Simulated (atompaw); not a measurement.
## Building the PAW (atompaw) potential for Ti (PBE, scalar-relativistic).

```json
{
 "Element": "Ti (Z = 22)",
 "Generator": "atompaw 4.2.0.5",
 "Type": "PAW",
 "Functional": "PBE",
 "Relativity": "scalar-relativistic",
 "Frozen core": "[Ne] 3s2",
 "Valence charge": "10",
 "Reference configuration": "3p6 3d2 4s2 4p0",
 "Partial waves": "4s (bound): rc 2.95 bohr; 4s channel at 0.45 Ry: rc 2.95 bohr; 3p (bound): rc 1.35 bohr; 4p (bound, empty): rc 2.95 bohr; 3d (bound): rc 2.95 bohr; 3d channel at 4.15 Ry: rc 2.95 bohr",
 "Local potential": "bessel scheme, radius 2.25 bohr",
 "Core correction": "smooth core density matched at 1.70 bohr",
 "Augmentation charge": "besselshape compensation charge, radius 2.90 bohr; PAW radius 2.95 bohr; waves and projectors: custom polynom2 7 10 vanderbiltortho"
}
```

Task: Does the generator finish with these settings?

Result: Yes, a potential is produced.

Task: Estimate the cutoffs (Ry, on a coarse ladder) from which the occupation-weighted sum of valence levels, in a spherical-Bessel basis at the reference potential, stays within 10 and 1 mRy of its value at 400 Ry.

Result: 70 Ry and 260 Ry.

Task: Does the potential have ghost states?

Result: No extra level below or beside the all-electron valence levels (s, p, d, f tested).

Task: Is the overlap operator S = 1 + Σ q|β⟩⟨β| positive definite (Bessel basis up to 400 Ry)?

Result: Yes: its lowest eigenvalue is 0.57 (p channel).

Task: Which valence shell sets the plane-wave cutoff?

Result: 3p: its level needs 160 Ry to come within 1 mRy, against 21 Ry for 3d.

Run time: the atompaw run behind this took 6.7 s of wall time on one thread (processor not recorded).
